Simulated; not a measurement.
`F[Si@@H](Cl)[Si@@H](F)Cl` + `O=C=[N][GeH3]` → `O=C=N[SiH](F)Cl` + `F[SiH](Cl)[GeH3]`  (redistribution)

Computed with an electronic-structure code on PBE0-D4/def2-TZVP structures; ΔE is electronic, products minus reactants. CBS: MP2 limit from def2 TZ/QZ plus the TZ coupled-cluster correction, frozen cores. DFT in def2-TZVPP. For Ge outer-core shells are correlated without core-valence functions, which leaves a few kJ/mol of doubt a bond. Scalar relativity is left out up to krypton. Each species was taken in one conformer, which may not be the lowest.

`F[Si@@H](Cl)[Si@@H](F)Cl`:

```xyz
8

F     0.769   -1.541   -1.589
Si    0.254   -0.099   -1.145
Cl   -1.556    0.244   -2.026
Si   -0.116   -0.042    1.171
F     1.204   -0.471    1.954
Cl   -0.545    1.900    1.636
H     1.219    0.907   -1.640
H    -1.228   -0.898    1.638
```

`O=C=[N][GeH3]`:

```xyz
7

O    -2.871   -0.640   -0.330
C    -1.784   -0.434    0.038
N    -0.691   -0.238    0.489
Ge    1.017    0.240    0.029
H     1.814    0.236    1.334
H     0.965    1.639   -0.598
H     1.550   -0.802   -0.963
```

`O=C=N[SiH](F)Cl`:

Cartesian coordinates in Å:
```
O -1.046 -1.700 -2.225
C -0.536 -0.967 -1.487
N 0.016 -0.188 -0.763
Si 0.363 0.598 0.689
F 1.825 0.192 1.131
Cl -0.927 0.012 2.141
H 0.304 2.052 0.514
```

`F[SiH](Cl)[GeH3]`:

Cartesian coordinates in Å:
```
F 2.099 -0.471 -0.725
Si 0.526 -0.341 -0.967
Cl -0.202 -2.209 -1.381
Ge -0.515 0.498 0.997
H 0.335 0.486 -2.180
H 0.053 1.882 1.349
H -0.271 -0.468 2.163
H -2.025 0.624 0.744
```

(1) Is it downhill or uphill in electronic energy at CCSD(T)/CBS, and by how much? (Best estimate.)

(2) What do these levels give: B97M-V, r2SCAN0-D4, CAM-B3LYP-D4, HF/def2-TZVPP, MP2/def2-QZVPP, HF/CBS(def2)? (Estimate.)

Largest T1 diagnostic among the species: 0.015.

## Answers

(1) The program gave: Downhill: ΔE = -91.4 kJ/mol.

(2) The program gave: B97M-V -92.6, r2SCAN0-D4 -95.8, CAM-B3LYP-D4 -90.9, HF/def2-TZVPP -87.1, MP2/def2-QZVPP -92.6, HF/CBS(def2) -87.4 kJ/mol.

Leaving LDA and LC-ωPBE aside and taking each functional with its dispersion term where it has one, the values, not all of them listed here, spread over 12.3 kJ/mol, from r2SCAN0-D4 to revPBE-D4. LDA lies −9.4 kJ/mol from PBE without D4. From BLYP to BHLYP (50 % exact exchange), in def2-TZVPP and without D4, ΔE moves by −4.9 kJ/mol.

Wall-clock times of runs on species here (7 to 8 atoms): revPBE-D4/def2-TZVPP single point (4 runs), 1.4 to 2.6 s each; PBE-D4/def2-TZVPP single point (4 runs), 1.7 to 3.2 s each; B3LYP-D4/def2-TZVPP single point (4 runs), 2.7 to 7.5 s each; B97M-V/def2-TZVPP single point (4 runs), 5 to 14 s each; PBE0-D4/def2-TZVP relaxation (4 runs), 20 to 82 s each; PBE0-D4/def2-TZVP vibrational analysis (4 runs), 74 s to 2.7 min each. They ran on 2 to 4 threads of various AMD EPYC and Arm Neoverse processors (where recorded). Some hosts were shared with other jobs. The program was a development build.
